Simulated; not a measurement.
**One arrangement of a pair**

The pair of CO (SMILES [C-]#[O+], atoms 1–2) and Si₂H₆ (SMILES [SiH3][SiH3], atoms 3–10), both closed shells, in one local arrangement (a lower one may exist), relaxed at PBE0-D4/def2-TZVP:

C1  (0.104, -0.678, -3.625)
O2  (0.621, -0.193, -2.754)
Si3  (-1.054, 0.769, 0.744)
Si4  (0.875, -0.550, 0.844)
H5  (-0.838, 2.049, 1.470)
H6  (-1.408, 1.077, -0.667)
H7  (-2.196, 0.053, 1.374)
H8  (1.197, -0.867, 2.262)
H9  (2.031, 0.167, 0.242)
H10  (0.668, -1.827, 0.109)
(Å)

Program: an electronic-structure code. Basis: def2-TZVPPD, with def2-QZVPPD for the basis limit. Cores are frozen in the correlated methods. B3LYP uses VWN-RPA correlation. Extrapolation: Hartree–Fock as exp(−7.88 √X), correlation as X^−2.97. Interaction energies count from these two fragments, frozen as in the pair, with the counterpoise correction; negative means bound.

Task: What is the interaction energy by CCSD(T) at an estimated basis limit (MP2 extrapolated from triple and quadruple zeta, plus CCSD(T) − MP2 in triple zeta)? (Judge from chemistry; the value comes from the calculation.)

Result: By the calculation: -0.71 kcal/mol. Hartree–Fock alone gives 0.38 kcal/mol at the basis limit, so without correlation the pair would not bind at this distance. It counts from the two fragments frozen as in the pair.

The same quantity by other methods in triple zeta, and each one's difference from that estimate:
```json
{"method": "PBE-D4", "E_int (kcal/mol)": "-0.77", "difference": "-0.05"}
{"method": "revPBE-D4", "E_int (kcal/mol)": "-0.23", "difference": "0.48"}
{"method": "BLYP-D4", "E_int (kcal/mol)": "-0.28", "difference": "0.44"}
{"method": "r2SCAN-D4", "E_int (kcal/mol)": "-0.62", "difference": "0.09"}
{"method": "B97M-V", "E_int (kcal/mol)": "-0.69", "difference": "0.03"}
{"method": "PBE0-D4", "E_int (kcal/mol)": "-0.73", "difference": "-0.02"}
{"method": "B3LYP-D4", "E_int (kcal/mol)": "-0.52", "difference": "0.19"}
{"method": "HSE06-D4", "E_int (kcal/mol)": "-0.74", "difference": "-0.02"}
{"method": "wB97X-V", "E_int (kcal/mol)": "-0.79", "difference": "-0.08"}
{"method": "wB97M-V", "E_int (kcal/mol)": "-0.71", "difference": "0.00"}
{"method": "B2PLYP", "E_int (kcal/mol)": "-0.03", "difference": "0.68"}
{"method": "HF", "E_int (kcal/mol)": "0.38", "difference": "1.09"}
{"method": "MP2", "E_int (kcal/mol)": "-0.63", "difference": "0.08"}
{"method": "CCSD", "E_int (kcal/mol)": "-0.45", "difference": "0.26"}
{"method": "CCSD(T)", "E_int (kcal/mol)": "-0.61", "difference": "0.10"}
```
Differences are method less estimate.

Task: Which atoms make the shortest contact between the fragments?

Result: O2 and H6, 3.18 Å apart.

Basis-set superposition shift (counterpoise-corrected less uncorrected): CCSD(T) 0.29; MP2 0.29; HF 0.03; PBE0-D4 0.03; wB97M-V 0.03 kcal/mol.

No T1 diagnostic of these runs exceeds 0.020.

For scale, one of the runs: CCSD(T)/def2-TZVPPD, 275 basis functions, launched by `dft run in.yaml --threads 4 --pin off --events-out ev --progress --plain --max-ram 9574MiB`. The run took 2.1 min on 4 CPU threads of an Arm Neoverse V2 (shared host), with 7 GiB of host memory at its peak.
